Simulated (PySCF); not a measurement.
CH5FGaNO, SMILES [NH2][Ga]([F])[O]C. Atoms are numbered in the order given.

```xyz
10

Ga    -0.2173     0.1985     0.2101
F     -1.8896     0.4112     0.6842
O      0.0602    -1.0537    -1.0222
C      1.3318    -1.3796    -1.5298
H      1.2520    -2.3119    -2.1145
H      1.7299    -0.5988    -2.2074
H      2.0870    -1.5520    -0.7374
N      1.0546     1.1648     1.0522
H      0.8108     1.9363     1.6635
H      2.0093     1.2242     0.7174
```

The structure is a stationary point at B3LYP-D3(BJ)/def2-SVP. The structure was generated by enumeration; whether it is a known compound was not checked. The values are those of a single conformer.

Two levels are set side by side: PBE/pcSseg-1 (PySCF) and KT2/pcSseg-1 (PySCF). GIAO shifts against CFCl3 (¹⁹F), H2O (¹⁷O), NH3 (¹⁵N), TMS (¹H), TMS (¹³C) at the same level; non-relativistic, no solvent, atoms listed together averaged. Differences are taken from unrounded values.

```json
[
 {"quantity": "δ(¹⁹F) of F2 (ppm)", "PBE": "-213.4"},
 {"quantity": "δ(¹⁷O) of O3 (ppm)", "PBE": "60.6"},
 {"quantity": "δ(¹³C) of C4 (ppm)", "PBE": "61.4"},
 {"quantity": "δ(¹⁵N) of N8 (ppm)", "PBE": "21.3"}
]
```

These are the PBE values. What does KT2 give? (An estimate is asked for; the answer gives what the named calculation found.)


| quantity | KT2 | PBE minus KT2 |
|---|---|---|
| δ(¹⁹F) of F2 (ppm) | -219.8 | 6.4 |
| δ(¹⁷O) of O3 (ppm) | 57.5 | 3.1 |
| δ(¹³C) of C4 (ppm) | 60.6 | 0.8 |
| δ(¹⁵N) of N8 (ppm) | 19.1 | 2.2 |

Rough cost on one machine, each run with all the roots and properties that it gave: KT2 against PBE within a factor of 2.
